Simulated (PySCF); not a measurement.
PySCF input for In(F)3(HOMe) (CH4F3InO), SMILES CO.[F][In]([F])[F] (of its parts, which are bonded in the computed structure), neutral, multiplicity 1, TDDFT-M06-2X/def2-SVPD. The structure is a stationary point at B3LYP-D3(BJ)/def2-SVP. The structure was generated by enumeration; whether it is a known compound was not checked. The def2 effective core potentials stand for the cores of In; spin–orbit coupling is left out.

```python
import numpy as np
from pyscf import gto, scf, dft, tdscf

mol = gto.M(
    atom='''
    In    0.15928153   -0.04240877    0.45217603
    F     0.30804212    1.92778709    0.37659257
    F     1.69849590   -1.13891245    0.93167945
    F    -1.66317398   -0.76091993    0.57186532
    C    -1.13850578   -0.16213285   -2.50287176
    O     0.02024927    0.30246901   -1.78435449
    H    -2.06198736    0.04877680   -1.94412863
    H    -1.02897404   -1.24804255   -2.61334047
    H    -1.16453028    0.30231676   -3.49924157
    H     0.02946088    1.27643101   -1.72908412
    ''',
    basis='def2-SVPD',
    ecp={'In': 'def2-svp'},
    charge=0,
    spin=0,
    max_memory=1600,
    verbose=4,
)
mf = dft.RKS(mol, xc='m06-2x').density_fit(auxbasis='def2-universal-jkfit')
mf.grids.level = 4
mf.conv_tol = 1e-9
mf.max_cycle = 100
mf.kernel()
mf.grids = dft.Grids(mol).set(level=2).build(with_non0tab=True)  # coarser grid for the response kernel
td = tdscf.TDDFT(mf)
td.singlet = True
td.nstates = 10
td.conv_tol = 1e-4
td.positive_eig_threshold = 1e-6
td.kernel(x0=td.get_init_guess(mf, 15))
td.analyze()
tt = tdscf.TDA(mf)
tt.singlet = False
tt.nstates = 4
tt.conv_tol = 1e-4
tt.positive_eig_threshold = 1e-6
tt.kernel(x0=tt.get_init_guess(mf, 9))
tt.analyze(verbose=3)
```

Output:

```
PySCF version 2.14.0

[INPUT] verbose = 4
[INPUT] num. atoms = 10
[INPUT] num. electrons = 66
[INPUT] charge = 0
[INPUT] spin (= nelec alpha-beta = 2S) = 0
[INPUT] symmetry False subgroup None
[INPUT] Mole.unit = angstrom
[INPUT] Symbol           X                Y                Z      unit          X                Y                Z       unit  Magmom
[INPUT]  1 In     0.159281530000  -0.042408770000   0.452176030000 AA    0.300998468402  -0.080140960580   0.854488856793 Bohr   0.0
[INPUT]  2 F      0.308042120000   1.927787090000   0.376592570000 AA    0.582115241630   3.642989626572   0.711656817846 Bohr   0.0
[INPUT]  3 F      1.698495900000  -1.138912450000   0.931679450000 AA    3.209692074697  -2.152232610357   1.760618996385 Bohr   0.0
[INPUT]  4 F     -1.663173980000  -0.760919930000   0.571865320000 AA   -3.142943319703  -1.437930270423   1.080668834937 Bohr   0.0
[INPUT]  5 C     -1.138505780000  -0.162132850000  -2.502871760000 AA   -2.151464115434  -0.306386682295  -4.729742151308 Bohr   0.0
[INPUT]  6 O      0.020249270000   0.302469010000  -1.784354490000 AA    0.038265574522   0.571583590068  -3.371941295238 Bohr   0.0
[INPUT]  7 H     -2.061987360000   0.048776800000  -1.944128630000 AA   -3.896591382715   0.092174793233  -3.673870661626 Bohr   0.0
[INPUT]  8 H     -1.028974040000  -1.248042550000  -2.613340470000 AA   -1.944479124887  -2.358458611304  -4.938497758542 Bohr   0.0
[INPUT]  9 H     -1.164530280000   0.302316760000  -3.499241570000 AA   -2.200643292963   0.571295879266  -6.612608210993 Bohr   0.0
[INPUT] 10 H      0.029460880000   1.276431010000  -1.729084120000 AA    0.055672994589   2.412105025802  -3.267495433135 Bohr   0.0

nuclear repulsion = 379.393811873086
number of shells = 72
number of NR pGTOs = 269
number of NR cGTOs = 176
basis = def2-SVPD
ecp = {'In': 'def2-svp'}


******** <class 'pyscf.df.df_jk.DFRKS'> ********
method = DFRKS
initial guess = minao
damping factor = 0
level_shift factor = 0
DIIS = <class 'pyscf.scf.diis.CDIIS'>
diis_start_cycle = 1
diis_space = 8
diis_damp = 0
SCF conv_tol = 1e-09
SCF conv_tol_grad = None
SCF max_cycles = 100
direct_scf = False
XC library pyscf.dft.libxc version 7.1.2
    S. Lehtola, C. Steigemann, M. J. T. Oliveira, and M. A. L. Marques,  SoftwareX 7, 1–5 (2018)
XC functionals = m06-2x
    Y. Zhao and D. G. Truhlar,  Theor. Chem. Acc. 120, 215 (2008)
    Y. Zhao and D. G. Truhlar,  Theor. Chem. Acc. 120, 215 (2008)
radial grids:
    Treutler-Ahlrichs [JCP 102, 346 (1995); DOI:10.1063/1.469408] (M4) radial grids

becke partition: Becke, JCP 88, 2547 (1988); DOI:10.1063/1.454033
pruning grids: <function nwchem_prune>
grids dens level: 4
symmetrized grids: False
atomic radii adjust function: <function treutler_atomic_radii_adjust>
small_rho_cutoff = 0
Set gradient conv threshold to 3.16228e-05
Initial guess from minao.
tot grids = 238336
******** <class 'pyscf.df.df.DF'> ********
auxbasis = def2-universal-jkfit
init E= -583.066663611508
  HOMO = -0.627979391806924  LUMO = -0.613411229637128  gap/eV = 0.39642
cycle= 1 E= -602.975786711492  delta_E= -19.9  |g|= 2.26  |ddm|= 14.8
  HOMO = -0.0960915636467349  LUMO = -0.0850032483837485  gap/eV = 0.30173
cycle= 2 E= -564.971376946961  delta_E=   38  |g|= 9.64  |ddm|=   42
  HOMO = -0.328057424675105  LUMO = -0.0823995526347652  gap/eV = 6.68469
cycle= 3 E= -604.81806683465  delta_E= -39.8  |g|= 0.896  |ddm|= 41.6
  HOMO = -0.280600108417051  LUMO = -0.0534231625335586  gap/eV = 6.18180
cycle= 4 E= -604.853030776768  delta_E= -0.035  |g|= 0.863  |ddm|= 1.33
  HOMO = -0.429313214093496  LUMO = -0.0537709469670311  gap/eV = 10.21903
cycle= 5 E= -604.979900618216  delta_E= -0.127  |g|= 0.108  |ddm|= 0.554
  HOMO = -0.434668969483889  LUMO = -0.0633924314353642  gap/eV = 10.10295
cycle= 6 E= -604.983482726231  delta_E= -0.00358  |g|= 0.0502  |ddm|= 0.207
  HOMO = -0.434723857343108  LUMO = -0.0631556724785689  gap/eV = 10.11089
cycle= 7 E= -604.983926998489  delta_E= -0.000444  |g|= 0.0212  |ddm|= 0.053
  HOMO = -0.435310449677107  LUMO = -0.061560463540058  gap/eV = 10.17026
cycle= 8 E= -604.984011697244  delta_E= -8.47e-05  |g|= 0.00258  |ddm|= 0.0198
  HOMO = -0.435799364912587  LUMO = -0.0614903354489975  gap/eV = 10.18547
cycle= 9 E= -604.984013537559  delta_E= -1.84e-06  |g|= 0.00119  |ddm|= 0.00432
  HOMO = -0.435786880238219  LUMO = -0.0614623250371054  gap/eV = 10.18589
cycle= 10 E= -604.98401384196  delta_E= -3.04e-07  |g|= 0.000549  |ddm|= 0.00178
  HOMO = -0.435773162956872  LUMO = -0.0614353197032074  gap/eV = 10.18625
cycle= 11 E= -604.984013903796  delta_E= -6.18e-08  |g|= 0.000103  |ddm|= 0.000592
  HOMO = -0.435791568006608  LUMO = -0.0614393077157906  gap/eV = 10.18664
cycle= 12 E= -604.98401390703  delta_E= -3.23e-09  |g|= 3.78e-05  |ddm|= 0.000183
  HOMO = -0.435784963740119  LUMO = -0.0614379951476103  gap/eV = 10.18650
cycle= 13 E= -604.984013907403  delta_E= -3.73e-10  |g|= 2.06e-05  |ddm|= 6.95e-05
  HOMO = -0.435788164264847  LUMO = -0.0614381299800897  gap/eV = 10.18658
Extra cycle  E= -604.984013907381  delta_E= 2.18e-11  |g|= 2.58e-05  |ddm|= 3.52e-05
converged SCF energy = -604.984013907381
tot grids = 92760
Overwritten attributes  positive_eig_threshold  of <class 'pyscf.tdscf.rks.TDDFT'>


******** <class 'pyscf.tdscf.rks.TDDFT'> for <class 'pyscf.df.df_jk.DFRKS'> ********
nstates = 10 singlet
deg_eia_thresh = 1.000e-03
wfnsym = None
conv_tol = 0.0001
eigh lindep = 1e-12
eigh level_shift = 0
eigh max_cycle = 100


Excitation energies (eV)
[7.03453571 7.06182733 7.14666904 7.24416173 7.2984572  7.34198296
 7.84237493 8.52823915 8.54395784 8.85947833]

** Singlet excitation energies and oscillator strengths **
Excited State   1:      7.03454 eV    176.25 nm  f=0.0332
      25 -> 34       -0.16146
      28 -> 34       -0.13200
      29 -> 34        0.10301
      30 -> 34        0.46034
      32 -> 34        0.42228
Excited State   2:      7.06183 eV    175.57 nm  f=0.0087
      26 -> 34        0.14157
      28 -> 34        0.37501
      29 -> 34       -0.36201
      30 -> 34        0.32718
      32 -> 34       -0.16223
      33 -> 34       -0.11520
Excited State   3:      7.14667 eV    173.49 nm  f=0.0260
      27 -> 34        0.17624
      29 -> 34       -0.31533
      30 -> 34       -0.23516
      31 -> 34        0.28295
      32 -> 34        0.27195
      33 -> 34       -0.31458
Excited State   4:      7.24416 eV    171.15 nm  f=0.0188
      24 -> 34       -0.12814
      27 -> 34        0.12050
      28 -> 34       -0.44464
      29 -> 34       -0.13752
      30 -> 34        0.11488
      31 -> 34       -0.26317
      32 -> 34       -0.24303
      33 -> 34       -0.23727
Excited State   5:      7.29846 eV    169.88 nm  f=0.0668
      24 -> 34        0.12876
      25 -> 34        0.11420
      28 -> 34       -0.20928
      30 -> 34        0.23764
      31 -> 34        0.49796
      32 -> 34       -0.21823
      33 -> 34        0.14168
Excited State   6:      7.34198 eV    168.87 nm  f=0.0681
      26 -> 34       -0.17677
      27 -> 34       -0.22193
      28 -> 34       -0.10470
      29 -> 34       -0.43019
      31 -> 34       -0.11548
      32 -> 34        0.13881
      33 -> 34        0.37746
Excited State   7:      7.84237 eV    158.10 nm  f=0.0137
      26 -> 34        0.17271
      27 -> 34        0.52104
      33 -> 34        0.32231
      33 -> 35       -0.20908
Excited State   8:      8.52824 eV    145.38 nm  f=0.0914
      25 -> 34       -0.59055
      26 -> 34        0.16282
      32 -> 34       -0.20004
Excited State   9:      8.54396 eV    145.11 nm  f=0.1101
      24 -> 34        0.60431
      31 -> 34       -0.16947
      33 -> 35        0.15218
Excited State  10:      8.85948 eV    139.95 nm  f=0.0147
      23 -> 34       -0.14262
      25 -> 34        0.16797
      26 -> 34        0.53110
      26 -> 35       -0.15364
      27 -> 34       -0.19228
      28 -> 34       -0.15870
      33 -> 35        0.14038

** Transition electric dipole moments (AU) **
state          X           Y           Z        Dip. S.      Osc.
  1        -0.2711     -0.3454     -0.0082      0.1929      0.0332
  2         0.0773      0.0940     -0.1878      0.0501      0.0087
  3         0.0722     -0.3740     -0.0600      0.1487      0.0260
  4        -0.0367      0.3158     -0.0695      0.1059      0.0188
  5         0.5203     -0.1160      0.2992      0.3737      0.0668
  6        -0.2428      0.0780      0.5601      0.3787      0.0681
  7        -0.1461     -0.0051     -0.2236      0.0714      0.0137
  8         0.5986      0.2748      0.0603      0.4374      0.0914
  9        -0.3488      0.6002     -0.2098      0.5259      0.1101
 10         0.1471     -0.1321      0.1691      0.0677      0.0147

WARN: ECP detected. Skipping calculation of transition velocity and magnetic dipole moments, which have not yet been implemented.

Overwritten attributes  positive_eig_threshold  of <class 'pyscf.tdscf.rks.TDA'>


******** <class 'pyscf.tdscf.rks.TDA'> for <class 'pyscf.df.df_jk.DFRKS'> ********
nstates = 4 triplet
deg_eia_thresh = 1.000e-03
wfnsym = None
conv_tol = 0.0001
eigh lindep = 1e-12
eigh level_shift = 0
eigh max_cycle = 100


Excitation energies (eV)
[6.49631898 6.5349265  6.70310602 6.81845371]

** Triplet excitation energies and oscillator strengths **
Excited State   1:      6.49632 eV    190.85 nm  f=0.0000
Excited State   2:      6.53493 eV    189.73 nm  f=0.0000
Excited State   3:      6.70311 eV    184.97 nm  f=0.0000
Excited State   4:      6.81845 eV    181.84 nm  f=0.0000
```

The run converged.
